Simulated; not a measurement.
A nudged elastic band was laid between two geometries of Cl3FGe + H2 (7 atoms, charge 0, multiplicity 1).

All numbers below come from an electronic-structure code, RKS PBE-D4/def2-SVP.

```
movable images  : 9
climbing image  : yes
spring          : 5.0 eV/Å²
optimiser       : quadratic models (default)
start path      : through a guess of the saddle point
force threshold : 0.05 eV/Å
iteration limit : 60
end points      : relaxed
```

Initial state:

```xyz
7
Properties=species:S:1:pos:R:3
Ge 0.426 0.000 -0.336
F 0.147 0.000 1.384
Cl 2.542 0.000 -0.645
Cl -0.469 1.764 -1.146
Cl -0.469 -1.764 -1.146
H -3.006 0.000 1.876
H -2.240 0.000 1.939
```

Final state:

```xyz
7
Properties=species:S:1:pos:R:3
Ge -0.646 -0.335 -0.398
F -0.726 0.955 2.271
Cl 1.290 -0.510 0.620
Cl -0.818 1.667 -1.157
Cl -0.532 -1.679 -2.084
H -1.794 -0.744 0.534
H 0.157 0.647 2.138
```

(1) Which bonds break or form, and what moves?

(2) Give the energies along the band, and the barrier.

(3) What is the geometry of the highest image?

Results:

(1) Bonds broken: Ge1–F2, H6–H7. Bonds formed: Ge1–H6, F2–H7. Cl3FGe + H2 becomes Cl3GeH + FH.

(2) It converged. The highest image is number 4 of 0 to 10, 39.7 kcal/mol above the first end and 34.3 kcal/mol above the last; the last end lies 5.4 kcal/mol above the first. The profile has 2 maxima (images 4, 8) with wells between them (image 7): this band takes more than one step, which may be the mechanism or a detour left from its start path. A vibrational analysis at the climbing image gives one clearly imaginary mode, 994i cm⁻¹: a first-order saddle point. The orbitals stay closed-shell, which can raise the energy where a bond breaks towards radicals; this wasn't checked here.

```
image  path coordinate (Å)  energy (kcal/mol)  Ge1–F2 (Å)  H6–H7 (Å)  Ge1–H6 (Å)
    0                 0.00                0.0        1.74       0.77        4.08
    1                 0.74                0.1        1.74       0.77        3.59
    2                 1.48                3.0        1.75       0.77        2.94
    3                 2.22               15.4        1.78       0.78        2.34
    4                 2.96               39.7        2.01       1.00        1.81
    5                 3.95               14.8        2.72       1.56        1.56
    6                 4.94                9.3        2.97       2.30        1.53
    7                 5.93                8.5        3.01       3.29        1.53
    8                 6.92                9.8        3.01       2.70        1.54
    9                 7.91                8.5        2.99       2.85        1.54
   10                 8.90                5.4        2.97       2.88        1.53
```

(3) 
```xyz
7
Properties=species:S:1:pos:R:3
Ge -0.250 -0.030 -0.064
F -0.071 0.505 1.866
Cl 1.891 -0.312 -0.160
Cl -0.800 1.844 -0.951
Cl -0.930 -1.690 -1.302
H -1.740 -0.363 0.914
H -1.169 0.046 1.621
```

The run took 2.3 min on 4 threads of AMD EPYC 9R45 96-Core Processor (Zen 5), with other jobs on the host, peak memory 0.19 GiB.
